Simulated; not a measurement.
Four-centre ligand exchange

Start structure (AlNH₆O₃, closed shell), relaxed at PBE0-D4/def2-TZVP:

Al1  (0.135, -0.510, 0.002)
O2  (1.226, -0.515, -1.330)
O3  (0.812, -0.615, 1.583)
O4  (-1.420, -1.209, -0.243)
H5  (0.192, 1.945, -0.671)
N6  (-0.380, 1.438, -0.005)
H7  (1.094, -1.112, -2.063)
H8  (1.702, -0.937, 1.709)
H9  (-1.763, -1.859, 0.367)
H10  (-1.355, 1.537, -0.266)
H11  (-0.243, 1.836, 0.917)
(Å)

The step: AlH₃O₃ ([OH][Al]([OH])[OH]) + NH₃ → AlNH₄O₂ ([NH2][Al]([OH])[OH]) + H₂O (still joined by a long Al–O bond); bonds formed: O2–H5; dative contacts that become bonds: Al1–N6; bonds broken: H5–N6; bonds weakened to dative contacts: Al1–O2. Program: an electronic-structure code. Basis: def2-TZVPP and def2-QZVPP. Cores are frozen in the correlated methods. Extrapolation: Hartree–Fock as exp(−7.88 √X), correlation as X^−2.97. Energies below are by CCSD(T) at an estimated basis limit (MP2 extrapolated from triple and quadruple zeta, plus CCSD(T) − MP2 in triple zeta).

**Question.** What are the electronic barrier and the energy of the step, from the start structure to the end structure? (An estimate is asked for; the value comes from the calculation.)

**Answer.** By the calculation: Barrier 1.162 eV; step energy 0.942 eV (uphill); reverse barrier, their difference, 0.219 eV. Barrier and step energy count from the start structure, the reverse barrier from the end structure.

The saddle point: One imaginary mode of 747i cm⁻¹.
| pair | start (Å) | saddle (Å) | end (Å) |
| --- | --- | --- | --- |
| Al1–N6 | 2.01 | 1.89 | 1.81 |
| O2–H5 | 2.75 | 1.13 | 0.97 |
| Al1–O2 | 1.72 | 1.90 | 1.98 |
| H5–N6 | 1.01 | 1.45 | 2.30 |

Zero-point energy (harmonic, PBE0-D4): ZPE is 2.171 eV at the start and 2.067 eV at the saddle, so the barrier goes from 1.162 to 1.057 eV.

First-order rate constant out of the start structure at 698 K by transition-state theory, with harmonic vibrational free energies alone and no tunnelling: ΔA‡ = 1.261 eV, so k = (kB T/h) exp(−ΔA‡/kB T) ≈ 10^4 s⁻¹ (an order of magnitude at best: rotation, the number of equivalent paths and anharmonicity are left out).

The T1 diagnostic stays at or below 0.012.

Labels in which every atom is bracketed show which atoms are joined, not bond orders.

For scale, one of the runs: CCSD(T)/def2-TZVPP, 250 basis functions, launched by `dft run in.yaml --threads 8 --pin off --events-out ev --progress --plain --max-ram 19148MiB`. The run took 93 s on 8 CPU threads of an Arm Neoverse V2 (shared host), with 5.6 GiB of host memory at its peak.
